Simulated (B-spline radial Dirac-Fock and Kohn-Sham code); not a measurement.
**Magnetic form factor of the 4d shell of Ra⁵¹⁺**

System: radium as Ra⁵¹⁺ in the configuration 1s2 2s2 2p6 3s2 3p6 3d10 4s2 4p6 4d1.

Method: Dirac-Fock orbitals of the configuration average with a finite nucleus. Computed with a radial atomic solver. ⟨j_K⟩ is the integral of the 4d radial density with the spherical Bessel function j_K(4πsr), s = sin θ/λ.

| s (Å⁻¹) | ⟨j0⟩ | ⟨j2⟩ | ⟨j4⟩ |
| --- | --- | --- | --- |
| 0 | 1.0000 | 0.0000 | 0.0000 |
| 0.05 | 0.9978 | 0.0009 | 0.0000 |
| 0.1 | 0.9912 | 0.0035 | 0.0000 |
| 0.15 | 0.9804 | 0.0078 | 0.0000 |
| 0.2 | 0.9654 | 0.0138 | 0.0001 |
| 0.25 | 0.9463 | 0.0212 | 0.0002 |
| 0.3 | 0.9235 | 0.0301 | 0.0003 |
| 0.35 | 0.8972 | 0.0403 | 0.0006 |
| 0.4 | 0.8676 | 0.0516 | 0.0010 |
| 0.45 | 0.8351 | 0.0638 | 0.0016 |
| 0.5 | 0.8000 | 0.0767 | 0.0024 |
| 0.6 | 0.7236 | 0.1040 | 0.0047 |
| 0.7 | 0.6414 | 0.1318 | 0.0082 |
| 0.8 | 0.5565 | 0.1586 | 0.0132 |
| 0.9 | 0.4718 | 0.1830 | 0.0195 |
| 1 | 0.3900 | 0.2036 | 0.0274 |
| 1.1 | 0.3133 | 0.2197 | 0.0366 |
| 1.2 | 0.2437 | 0.2305 | 0.0469 |
| 1.4 | 0.1297 | 0.2358 | 0.0695 |
| 1.6 | 0.0525 | 0.2209 | 0.0920 |

Radial moments of the shell: ⟨r²⟩ = 0.1193, ⟨r⁴⟩ = 0.02068, ⟨r⁶⟩ = 0.004670 in powers of bohr.
